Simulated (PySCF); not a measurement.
Al(H)3(MeCN) (C2H6AlN), SMILES C(#N)C.[AlH3] (of its parts, which are bonded in the computed structure), neutral, multiplicity 1.

Geometry: PBE0-D3(BJ)/def2-SVP.

Level of theory: C-PCM-B3LYP/def2-SVP run with PySCF.

The values are the electrostatic part of the solvation free energy, E(continuum) − E(gas) at the gas-phase geometry, in a cavity of scaled van der Waals radii (PySCF's table); cavitation and dispersion terms are not included. A continuum can't describe solvent molecules that bind to the metal. In vacuum the orbital gap is 5.87 eV. The dipole moment in vacuum is 8.33 D.

Estimate the values in water (ε = 78.36), cyclohexanone (ε = 15.62), dichloromethane (ε = 8.93). (The exact figures need the calculation; the answer reports its results.)


| solvent | ε | ΔG(elec) (kcal/mol) | dipole (D) | gap (eV) |
|---|---|---|---|---|
| water | 78.36 | -13.1 | 10.03 | 7.30 |
| cyclohexanone | 15.62 | -12.3 | 9.92 | 7.22 |
| dichloromethane | 8.93 | -11.6 | 9.83 | 7.14 |
